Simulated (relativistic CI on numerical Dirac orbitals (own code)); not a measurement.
Fm40+: computed level list

Computed by Dirac-Coulomb-Breit CI, separate exchange-only KLI orbitals for each configuration, QED by a radiative potential, unscaled Slater integrals (own radial code, finite nucleus).

Configurations in the expansion (outside the closed core [Ar] 3d10 4s2): 4p⁶4d¹⁰4f¹⁴, 4p⁶4d¹⁰4f¹³5s, 4p⁶4d¹⁰4f¹²5s², 4p⁶4d¹⁰4f¹³5p, 4p⁶4d¹⁰4f¹²5s5p, 4p⁶4d¹⁰4f¹³5d, 4p⁶4d¹⁰4f¹²5p², 4p⁶4d¹⁰4f¹²5s5d, 4p⁶4d⁹4f¹⁴5s, 4p⁶4d⁹4f¹³5s², 4p⁶4d¹⁰4f¹²5p5d, 4p⁶4d¹⁰4f¹³5f, 4p⁶4d⁹4f¹³5s5p, 4p⁶4d⁹4f¹⁴5p, 4p⁶4d¹⁰4f¹³6s, 4p⁶4d¹⁰4f¹²5d², 4p⁶4d¹⁰4f¹³5g, 4p⁶4d⁹4f¹³5p², 4p⁶4d⁹4f¹³5s5d, 4p⁶4d¹⁰4f¹³6p, 4p⁶4d⁸4f¹⁴5s², 4p⁶4d⁹4f¹⁴5d, 4p⁵4d¹⁰4f¹³5s², 4p⁶4d¹⁰4f¹³6d, 4p⁶4d⁹4f¹³5p5d, 4p⁵4d¹⁰4f¹⁴5s, 4p⁶4d⁸4f¹⁴5s5p, 4p⁶4d¹⁰4f¹³6f, 4p⁵4d¹⁰4f¹³5s5p, 4p⁶4d¹⁰4f¹³7s, 4p⁶4d⁹4f¹⁴5f, 4p⁶4d⁹4f¹³5d², 4p⁶4d¹⁰4f¹³7p, 4p⁶4d⁸4f¹⁴5p², 4p⁶4d⁸4f¹⁴5s5d, 4p⁵4d¹⁰4f¹³5p². Levels of other configurations are missing.

| No. | Configuration | Term | J | E (eV) | % | Next component (%) |
| --- | --- | --- | --- | --- | --- | --- |
| 1 | 4p⁶4d¹⁰4f¹⁴ | ¹S | 0 | 0.000 | 100 |  |
| 2 | 4p⁶4d¹⁰4f¹³5s | ³F° | 4 | 259.867 | 100 |  |
| 3 | 4p⁶4d¹⁰4f¹³5s | ¹F° | 3 | 260.872 | 52 | 48 ³F° |
| 4 | 4p⁶4d¹⁰4f¹³5s | ³F° | 2 | 279.204 | 100 |  |
| 5 | 4p⁶4d¹⁰4f¹³5s | ³F° | 3 | 280.059 | 52 | 48 ¹F° |
| 6 | 4p⁶4d¹⁰4f¹³5p | ³D | 3 | 346.179 | 57 | 28 ³F |
| 7 | 4p⁶4d¹⁰4f¹³5p | ³G | 4 | 346.908 | 43 | 33 ¹G |
| 8 | 4p⁶4d¹⁰4f¹³5p | ³G | 3 | 365.656 | 75 | 18 ¹F |
| 9 | 4p⁶4d¹⁰4f¹³5p | ³F | 2 | 367.145 | 43 | 33 ¹D |
| 10 | 4p⁶4d¹⁰4f¹³5p | ³G | 5 | 477.979 | 100 |  |
| 11 | 4p⁶4d¹⁰4f¹³5p | ¹D | 2 | 478.299 | 53 | 44 ³D |
| 12 | 4p⁶4d¹⁰4f¹³5p | ¹F | 3 | 479.983 | 43 | 39 ³D |
| 13 | 4p⁶4d¹⁰4f¹³5p | ³F | 4 | 481.765 | 72 | 24 ¹G |
| 14 | 4p⁶4d¹⁰4f¹³5p | ³D | 1 | 495.524 | 100 |  |
| 15 | 4p⁶4d¹⁰4f¹³5p | ³G | 4 | 498.155 | 53 | 42 ¹G |
| 16 | 4p⁶4d¹⁰4f¹³5p | ³F | 2 | 499.414 | 55 | 32 ³D |
| 17 | 4p⁶4d¹⁰4f¹³5p | ³F | 3 | 500.833 | 49 | 26 ¹F |
| 18 | 4p⁶4d¹⁰4f¹²5s² | ³H | 6 | 530.034 | 94 | 6 ¹I |
| 19 | 4p⁶4d¹⁰4f¹²5s² | ³F | 4 | 531.760 | 60 | 36 ¹G |
| 20 | 4p⁶4d¹⁰4f¹²5s² | ¹D | 2 | 538.307 | 53 | 26 ³P |
| 21 | 4p⁶4d¹⁰4f¹²5s² | ³H | 5 | 548.648 | 99 |  |
| 22 | 4p⁶4d¹⁰4f¹²5s² | ³P | 0 | 548.921 | 62 | 37 ¹S |
| 23 | 4p⁶4d¹⁰4f¹²5s² | ¹G | 4 | 550.798 | 37 | 36 ³F |
| 24 | 4p⁶4d¹⁰4f¹²5s² | ³F | 3 | 551.384 | 99 |  |
| 25 | 4p⁶4d¹⁰4f¹²5s² | ³P | 2 | 557.245 | 57 | 41 ³F |
| 26 | 4p⁶4d¹⁰4f¹²5s² | ¹I | 6 | 558.953 | 94 | 6 ³H |
| 27 | 4p⁶4d¹⁰4f¹²5s² | ³P | 1 | 561.270 | 99 |  |
| 28 | 4p⁶4d¹⁰4f¹²5s² | ³H | 4 | 569.107 | 69 | 27 ¹G |
| 29 | 4p⁶4d¹⁰4f¹²5s² | ¹D | 2 | 574.950 | 45 | 37 ³F |
| 30 | 4p⁶4d¹⁰4f¹²5s² | ¹S | 0 | 589.087 | 62 | 38 ³P |

Energies count from the lowest computed level; ° marks odd parity.

The mean weight of the leading LS term, summed over parents, in these 30 levels is 69 %, and that of the leading jj configuration (from the same eigenvectors) 99 %, so jj coupling describes them better and the LS labels are nominal.

At this charge energies of transitions that change n are usually good to better than 1 %, and those within a shell (Δn = 0) to a few per cent.

LS names give the leading component of a level, which can be under half, so a name can repeat, a term be missing and a line seem to break the LS rules.

Time and hardware: the run behind this took 7 s of wall time on one thread (processor not recorded).
